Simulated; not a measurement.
Reaction (cleavage of the Si–B bond): `CO[SiH2]BO` + `CC(=O)O` → `CO[SiH2]OC(C)=O` + `BO`

Computed with an electronic-structure code on PBE0-D4/def2-TZVP structures; ΔE is electronic, products minus reactants. CCSD(T)/CBS is the MP2 limit (def2-TZVPP, def2-QZVPP) plus CCSD(T) − MP2 in def2-TZVPP, frozen cores. This one scheme is used for every species. DFT in def2-TZVPP. B3LYP here is the variant with VWN-RPA as its local correlation; programs differ in this. Each species was taken in one conformer, which may not be the lowest.

| level | ΔE (kcal/mol) | difference from CCSD(T)/CBS |
| --- | --- | --- |
| PBE-D4 | -22.3 | 6.1 |
| r2SCAN-D4 | -26.7 | 1.7 |
| PBE0-D4 | -24.5 | 3.9 |
| B3LYP-D4 | -27.7 | 0.7 |
| ωB97X-V | -27.2 | 1.2 |
| ωB97M-V | -28.3 | 0.1 |
| B2PLYP | -28.5 | -0.1 |
| PBE | -21.8 | 6.6 |
| r2SCAN | -26.5 | 1.9 |
| PBE0 | -24.0 | 4.4 |
| B3LYP | -26.9 | 1.5 |
| HF/def2-TZVPP | -33.2 | -4.8 |
| MP2/def2-TZVPP | -30.1 | -1.7 |
| SCS-MP2/def2-TZVPP | -30.5 | -2.1 |
| CCSD/def2-TZVPP | -28.9 | -0.5 |
| CCSD(T)/def2-TZVPP | -28.4 | 0.0 |
| HF/def2-QZVPP | -33.7 | -5.3 |
| MP2/def2-QZVPP | -30.3 | -1.9 |
| SCS-MP2/def2-QZVPP | -30.7 | -2.3 |
| HF/CBS(def2) | -33.8 | -5.4 |
| MP2/CBS(def2) | -30.2 | -1.8 |
| CCSD/CBS(def2) | -29.0 | -0.6 |
| CCSD(T)/CBS | -28.4 | 0 |

Largest T1 diagnostic among the species: 0.015.

In def2-TZVPP, CCSD(T) changes the Hartree–Fock value by +4.8 kcal/mol (the triples alone add +0.5 kcal/mol) and MP2 changes it by +3.1 kcal/mol. From PBE to PBE0 (25 % exact exchange), in def2-TZVPP and without D4, ΔE moves by −2.2 kcal/mol.

CCSD(T)/CBS has its own doubt, a few kJ/mol and more with outer-core shells, so smaller differences from it don't rank the levels.

Wall-clock times of runs on species here (5 to 15 atoms): PBE0-D4/def2-TZVPP single point (4 runs), 0.65 to 3.1 s each on 2 to 4 threads, plus one NVIDIA H100 GPU for one of the runs; CCSD(T)/def2-QZVPP single point, 37 s on 2 threads. They ran on AMD EPYC 7R13 or Arm Neoverse V1 (where recorded). Some hosts and some GPUs were shared, and the program was a development build.
